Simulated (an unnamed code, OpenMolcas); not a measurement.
## OpenMolcas → the unnamed code

OpenMolcas 26.06 runs this on CH6FNSi (SMILES CN[SiH2]F):

struct.xyz:
```
10

C     -0.849800     0.857200    -0.709100
N     -0.509200    -0.078400     0.343000
Si     1.025800    -0.740400     0.610900
F      1.444900    -1.904300    -0.413400
H     -1.310500     0.373600    -1.577700
H     -1.532000     1.630300    -0.344200
H      0.055800     1.360600    -1.055300
H     -1.307300    -0.518400     0.772500
H      1.028500    -1.356200     1.956800
H      2.036700     0.324700     0.419600
```

test.inp:
```
>>> EXPORT MOLCAS_PRINT=2

&GATEWAY
  BasLib = $CurrDir
  Coord = struct.xyz
  Basis = cc-pVDZ
  Group = NoSym

&SEWARD
  GridInput
  Grid=UltraFine
  End of Grid

&SCF
  KSDFT = BLYP
  Thresholds = 1e-10 1e-07 1e-07 1e-05
  PrOrbitals = 1 2

&ALASKA
```

```bash
$ export MOLCAS_MEM=1860
$ pymolcas test.inp > test.log
```

(Basis files named in the input come from the Basis Set Exchange and aren't shown.)

Geometry: relaxed at PBE0-D4/def2-TZVP. This is one conformer, not always the lowest.

The shape isn't stationary at this level (largest force 2.3 eV/Å).

It gives a total energy of -485.798258 Eh.

Q: Translate the job to the unnamed code as an input file of the program's own, asking for the energy.

A: One way, which was run:

in.yaml:
```yaml
crystal:
  periodic: [false, false, false]
  atoms:
    - {symbol: C, position_ang: [-0.849800, 0.857200, -0.709100]}
    - {symbol: N, position_ang: [-0.509200, -0.078400, 0.343000]}
    - {symbol: Si, position_ang: [1.025800, -0.740400, 0.610900]}
    - {symbol: F, position_ang: [1.444900, -1.904300, -0.413400]}
    - {symbol: H, position_ang: [-1.310500, 0.373600, -1.577700]}
    - {symbol: H, position_ang: [-1.532000, 1.630300, -0.344200]}
    - {symbol: H, position_ang: [0.055800, 1.360600, -1.055300]}
    - {symbol: H, position_ang: [-1.307300, -0.518400, 0.772500]}
    - {symbol: H, position_ang: [1.028500, -1.356200, 1.956800]}
    - {symbol: H, position_ang: [2.036700, 0.324700, 0.419600]}
basis:
  gaussian: {orbitals: cc-pVDZ}
hamiltonian: {xc: {name: BLYP}}
accuracy: high
output: {orbitals: {seedname: orbitals}}
```

```bash
$ dft run in.yaml --threads 1 --pin off --max-ram 3480MiB --events-out events.jsonl --progress --plain --runs-dir runs
```

Its energy is -485.798258 Eh, the same as the first but for the last digit, at most.

Wall times with 10 atoms in the input: unnamed code, 7.2 s on one thread of Arm Neoverse V2. The hosts were shared, and the unnamed code was a development build.
